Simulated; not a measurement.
Born–Oppenheimer molecular dynamics of CH6ClNSi2 (11 atoms, charge 0, multiplicity 1). It starts from a relaxed structure.

Level of theory: RKS r2SCAN-D4/STO-3G.

```yaml
ensemble: NVT, Nosé–Hoover chain
time_step: 0.5 fs
steps_asked: 400
set_temperature: 200 K
thermostat: time constant 100 fs, chain length 5
seed: 24056
```

First frame:

```xyz
11
Properties=species:S:1:pos:R:3
C -1.724 1.477 0.493
N -1.423 0.210 0.488
Si -0.178 -0.346 -0.702
Si 1.610 -1.212 0.387
Cl 0.434 1.238 -1.988
H -2.482 1.841 1.214
H -1.294 2.258 -0.174
H -0.852 -1.304 -1.560
H 2.550 -1.748 -0.571
H 2.261 -0.194 1.177
H 1.161 -2.277 1.256
```

Task: What does the run give?

Result: All steps were run.

```
steps done                                               : 400
time covered                                             : 200 fs
mean temperature over the second half                    : 142 K
spread of the potential energy over the second half      : 4.0 meV per atom
mean potential energy of the second half above the start : 15.9 meV per atom
```

The conserved energy stayed within 0.24 meV per atom of its start (net change 0.077 meV per atom), so the integration is sound. The mean temperature of the second half is 29 % below the set value. A run of 0.2 ps of so small a system gives no equilibrium averages. Limits of this set-up: minimal basis.

Task: What happens to the structure?

Result: The same pairs are bonded in the first frame and the last. Pairs count as bonded within 1.25 times the sum of covalent radii (0.12 Å more for H–H). This is one draw of velocities; another would differ in detail.

Task: How do temperature and energy run in time?

Result: 
| time (fs) | T (K) | potential energy less start (eV) | conserved less start (meV/atom) |
| --- | --- | --- | --- |
| 0.0 | 200 | 0.000 | 0.00 |
| 16.5 | 86 | 0.135 | 0.11 |
| 33.0 | 86 | 0.141 | 0.13 |
| 49.5 | 104 | 0.125 | 0.08 |
| 66.0 | 69 | 0.177 | 0.11 |
| 82.5 | 147 | 0.099 | 0.05 |
| 99.0 | 89 | 0.186 | 0.13 |
| 115.5 | 137 | 0.153 | 0.19 |
| 132.0 | 156 | 0.146 | 0.09 |
| 148.5 | 122 | 0.202 | 0.12 |
| 165.0 | 169 | 0.157 | 0.11 |
| 181.5 | 111 | 0.234 | 0.14 |
| 198.0 | 153 | 0.197 | 0.20 |

Time of the run: 18 min on 1 thread of Intel(R) Xeon(R) Processor @ 2.70GHz, with other jobs on the host, peak memory 0.11 GiB.
